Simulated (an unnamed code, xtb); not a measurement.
One start relaxed at several levels (xtb for GFN2-xTB, else the unnamed code in def2-SVP with def2 ECPs; the unnamed code runs restricted): In2(mu-Cl)2Cl4 (intended: bonds 8 Cl–In), every atom displaced at random, sigma 0.10 A.

```xyz
8

In    -0.1052     1.3867    -1.3222
In     0.0467    -1.3030     1.1849
Cl    -1.5619     0.2419     0.6389
Cl     0.5311     3.4102    -0.4090
Cl    -0.8571     0.6709    -3.2313
Cl     1.7757    -0.2193    -0.6450
Cl     0.6801    -0.8425     3.2886
Cl    -0.5094    -3.3450     0.4950
```
Charge 0, spin multiplicity 1.

PBE started from a stationary point reached with GFN2-xTB; PBE0 started from a stationary point reached with GFN2-xTB. Bonds are judged by distance (1.2 times the sum of covalent radii, 1.32 for bridging hydrogen, 1.5 where pieces are held stiffly; atoms across a flat four-ring of two O, N, S or halogen bridges, and doubly bridged s-block atoms, are not joined).

```json
[
 {"level": "GFN2-xTB", "first stationary point": "very flat minimum (lowest mode 13 cm⁻¹; its symmetry is not resolved)", "lowering from it (kcal/mol)": "0.0", "final structure": "same bonds", "point group": "D2h", "Cl–In bonds (Å)": "2.277 to 2.502", "lowest mode (cm⁻¹)": "13", "rough cost (core-s, shared machine)": "-"},
 {"level": "PBE", "first stationary point": "very flat minimum (lowest mode 13 cm⁻¹; its symmetry is not resolved)", "lowering from it (kcal/mol)": "0.0", "final structure": "same bonds", "point group": "D2h", "Cl–In bonds (Å)": "2.342 to 2.560", "lowest mode (cm⁻¹)": "13", "rough cost (core-s, shared machine)": "300 (from a pre-relaxed start)"},
 {"level": "PBE0", "first stationary point": "very flat minimum (lowest mode 14 cm⁻¹; its symmetry is not resolved)", "lowering from it (kcal/mol)": "0.0", "final structure": "same bonds", "point group": "D2h", "Cl–In bonds (Å)": "2.320 to 2.533", "lowest mode (cm⁻¹)": "14", "rough cost (core-s, shared machine)": "500 (from a pre-relaxed start)"}
]
```
